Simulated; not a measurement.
Two structures of CH8ClNSi, closed shell, reached by relaxing down either side of one saddle point (PBE0-D4/def2-TZVP). Energies are electronic, without zero-point energy. Basis: def2-TZVPP and def2-QZVPP; cores frozen in the correlated methods. Extrapolation: Hartree–Fock as exp(−7.88 √X), correlation as X^−2.97. First:

```
12
angstrom
Si -1.0856 -0.2142 -0.1014
C 0.1863 -1.4390 0.4961
H -0.9832 0.1685 -1.5263
H -1.3514 0.9245 0.8041
Cl -2.8860 -1.2935 -0.0354
H 1.5060 1.7611 0.5243
N 1.0227 1.5352 -0.3371
H -0.0763 -1.7708 1.5033
H 1.1929 -1.0229 0.5110
H 0.1741 -2.3175 -0.1530
H 1.7240 1.2837 -1.0237
H 0.5764 2.3848 -0.6619
```

Second:

```
12
angstrom
Si -1.4605 1.3492 -0.9976
C 1.2376 -1.7597 1.0514
H -1.5538 1.1319 -2.4564
H -2.1343 2.5847 -0.5456
Cl -2.5097 -0.2155 -0.1310
H 0.2187 -1.3805 0.9808
N 0.1822 1.4435 -0.5681
H 1.3041 -2.4781 1.8681
H 1.9262 -0.9359 1.2426
H 1.5088 -2.2520 0.1173
H 0.8345 0.7577 -0.9149
H 0.4462 1.7545 0.3533
```

Which bonds change from the first to the second?

CH₅ClSi ([CH3][SiH2][Cl]) + NH₃ → SiNH₄Cl ([NH2][SiH2][Cl]) + CH₄; bonds formed: Si1–N7, C2–H6; bonds broken: Si1–C2, H6–N7.

Give the saddle point's structure and its height above each. (An estimate is asked for; the value comes from the calculation.)

By the calculation: 58.53 kcal/mol above the first and 70.50 kcal/mol above the second (CCSD(T) at an estimated basis limit (MP2 extrapolated from triple and quadruple zeta, plus CCSD(T) − MP2 in triple zeta)).
Si1  (-0.865, 0.286, -0.358)
C2  (0.516, -1.138, 0.613)
H3  (-0.936, 0.213, -1.834)
H4  (-1.597, 1.199, 0.549)
Cl5  (-2.330, -1.296, -0.110)
H6  (0.818, 0.045, 0.210)
N7  (0.687, 1.351, -0.368)
H8  (-0.071, -1.295, 1.516)
H9  (1.578, -1.133, 0.906)
H10  (0.374, -1.956, -0.089)
H11  (1.119, 1.554, -1.258)
H12  (0.707, 2.171, 0.223)
(Å)

No T1 diagnostic of these runs exceeds 0.010.

Labels in which every atom is bracketed show which atoms are joined, not bond orders.

For scale, one of the runs: CCSD(T)/def2-TZVPP, 258 basis functions, launched by `dft run in.yaml --threads 4 --pin off --events-out ev --progress --plain --max-ram 9574MiB`. Time: 110 s of wall clock on 4 CPU threads of an Arm Neoverse V2; the host was shared. Peak host memory: 5.7 GiB.
